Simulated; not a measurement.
A set of 12 reactions (group exchange), with CCSD(T)/CBS values in kJ/mol:

| reaction | ΔE |
| --- | --- |
| `[F][Al]([SiH3])[Cl]` + `C[SiH3]` → `C[SiH2][Al]([F])[SiH3]` + HCl | 170.6 |
| `OBNCO` + `C#C` → `C#CCO` + `NBO` | -23.0 |
| `B[CH2][GeH2][Cl]` + SiH₄ → `[SiH3][CH2][GeH2][Cl]` + BH₃ | 22.1 |
| `[F][Sn]([F])([F])[GeH3]` + `C=NC#N` → `N#[C][Sn]([F])([F])[F]` + `C=[N][GeH3]` | 38.0 |
| `CCBCC` + `C=[CH][AlH][CH3]` → `C=[CH][Al]([CH3])[CH3]` + `CBCC` | -54.6 |
| `B[SiH2]C=N` + `FCN[SiH3]` → `B[SiH2]N[SiH3]` + `N=CCF` | -84.8 |
| `F[CH2][GeH]1[CH2][O]1` + `[SiH3]Cl` → `Cl[SiH2][GeH]1[CH2][O]1` + `CF` | -49.7 |
| `C[N]([GeH3])[SiH2]O` + `F[SiH2]Cl` → `O[SiH2][SiH](F)Cl` + `C[NH][GeH3]` | 93.8 |
| `CBCC#CC` + `[CH3][GaH][F]` → `C[BH][GaH][CH3]` + `CC#CCF` | 228.4 |
| `CB(F)BCl` + `C=N` → `CB(F)BC=N` + HCl | 93.0 |
| `[SiH3]C(Cl)(Cl)[TeH]` + `O[SiH2]F` → `O[SiH](F)[TeH]` + `[SiH3]C(Cl)Cl` | -93.3 |
| `OB(O)[Te]C(F)(F)F` + `CCO` → `OCB(O)O` + `C[Te]C(F)(F)F` | 29.3 |

Isolated molecules relaxed with PBE0-D4/def2-TZVP; ΔE leaves out vibrations. CBS: MP2 limit from def2 TZ/QZ plus the TZ coupled-cluster correction, frozen cores. Small cases extrapolate CCSD(T) itself. Functionals use def2-TZVPP. B3LYP here is the variant with VWN-RPA as its local correlation; programs differ in this. Elements past krypton have def2 core potentials. For Ga, Ge, Sn, Te outer-core shells are correlated without core-valence functions, which leaves a few kJ/mol of doubt a bond. Scalar relativity is left out up to krypton. Each species was taken in one conformer, which may not be the lowest.

Problem. Give the mean, mean absolute and largest difference (level minus CCSD(T)/CBS, kJ/mol) for: r2SCAN-D4, ωB97X-V, r2SCAN, PBE0, B3LYP, HF/def2-TZVPP, SCS-MP2/def2-TZVPP, CCSD/def2-TZVPP, CCSD(T)/def2-TZVPP, HF/def2-QZVPP, MP2/def2-QZVPP, SCS-MP2/def2-QZVPP, HF/CBS(def2), CCSD/CBS(def2). (Estimate.)

Solution. The program gave:
| level | mean | mean absolute | largest |
| --- | --- | --- | --- |
| r2SCAN-D4 | 0.6 | 7.8 | 28.8 |
| ωB97X-V | -0.1 | 3.9 | -11.4 |
| r2SCAN | 0.7 | 7.9 | 29.0 |
| PBE0 | -1.3 | 10.1 | 32.6 |
| B3LYP | 0.5 | 8.1 | 29.7 |
| HF/def2-TZVPP | 0.0 | 9.7 | -28.0 |
| SCS-MP2/def2-TZVPP | 2.5 | 5.6 | -14.2 |
| CCSD/def2-TZVPP | -0.5 | 2.9 | -8.7 |
| CCSD(T)/def2-TZVPP | 0.2 | 2.4 | -8.7 |
| HF/def2-QZVPP | 0.3 | 9.8 | -27.2 |
| MP2/def2-QZVPP | 3.5 | 5.7 | 20.4 |
| SCS-MP2/def2-QZVPP | 2.4 | 5.4 | 10.6 |
| HF/CBS(def2) | 0.3 | 9.8 | -27.0 |
| CCSD/CBS(def2) | -0.6 | 1.7 | -5.3 |

The largest T1 diagnostic in the set is 0.016, for `C=NC#N` (customary mark 0.02).

CCSD(T)/CBS is a level of theory with its own doubt, and the functionals carry their triple-zeta basis error, so these figures describe this set and don't rank the functionals.

Wall-clock times of runs on species here (2 to 16 atoms): PBE0-D4/def2-TZVPP single point (47 runs), 0.2 to 14 s each on 2 to 4 threads, plus one NVIDIA H100 GPU for 2 of the runs; wB97X-V/def2-TZVPP single point (47 runs), 0.6 to 19 s each on 2 to 4 threads, plus one NVIDIA H100 GPU for 2 of the runs; PBE0-D4/def2-TZVP relaxation (47 runs), 0.65 s to 7 min each on 2 to 4 threads, plus one NVIDIA H100 GPU for 3 of the runs; PBE0-D4/def2-TZVP vibrational analysis (36 runs), 1.5 s to 11 min each on 2 to 4 threads. They ran on various AMD EPYC, Arm Neoverse and Intel Xeon processors (where recorded). Some hosts and some GPUs were shared, and the program was a development build.
